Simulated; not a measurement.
Consider the cleavage of the Ga–Si bond: `[CH3][GaH][SiH2]S` + `OCO` → `[CH3][GaH][O]CO` + `[SiH3]S`.

Computed with an electronic-structure code on PBE0-D4/def2-TZVP structures; ΔE is electronic, products minus reactants. CBS: MP2 limit from def2 TZ/QZ plus the TZ coupled-cluster correction, frozen cores. This one scheme is used for every species. DFT in def2-TZVPP. For Ga outer-core shells are correlated without core-valence functions, which leaves a few kJ/mol of doubt a bond. Scalar relativity is left out up to krypton. Each species was taken in one conformer, which may not be the lowest. Close contacts that the SMILES don't draw, and that count in the energies: S···Ga 2.84 Å in `[CH3][GaH][SiH2]S`; O···Ga 2.20 Å in `[CH3][GaH][O]CO`.

```csv
level,ΔE (kJ/mol)
PBE0-D4,-47.7
ωB97X-V,-71.6
ωB97M-V,-66.6
B2PLYP,-70.5
r2SCAN,-61.2
SCS-MP2/def2-TZVPP,-81.9
HF/CBS(def2),-92.1
CCSD/CBS(def2),-67.9
```

(1) What does CCSD(T)/CBS give? (Best estimate.)

Largest T1 diagnostic among the species: 0.013.

Results:

(1) The calculation gave: -65.6 kJ/mol. The listed levels differ from it by 17.9, -6.0, -1.0, -4.9, 4.4, -16.3, -26.5, -2.3 kJ/mol.

In def2-TZVPP, CCSD(T) changes the Hartree–Fock value by +18.6 kJ/mol (the triples alone add +2.4 kJ/mol) and MP2 changes it by +15.1 kJ/mol. From PBE to PBE0 (25 % exact exchange), in def2-TZVPP and without D4, ΔE moves by −7.2 kJ/mol.

CCSD(T)/CBS has its own doubt, a few kJ/mol and more with outer-core shells, so smaller differences from it don't rank the levels.

Wall times of runs on species here (6 to 12 atoms): PBE0-D4/def2-TZVPP single point (4 runs), 1 to 3.9 s each; B97M-V/def2-TZVPP single point (2 runs), 4.8 to 12 s each; PBE0-D4/def2-TZVP relaxation (4 runs), 6 to 48 s each; PBE0-D4/def2-TZVP vibrational analysis (2 runs), 28 s to 3.6 min each. They ran on 2 to 4 threads of various AMD EPYC and Arm Neoverse processors (where recorded). Some hosts were shared with other jobs. The program was a development build.
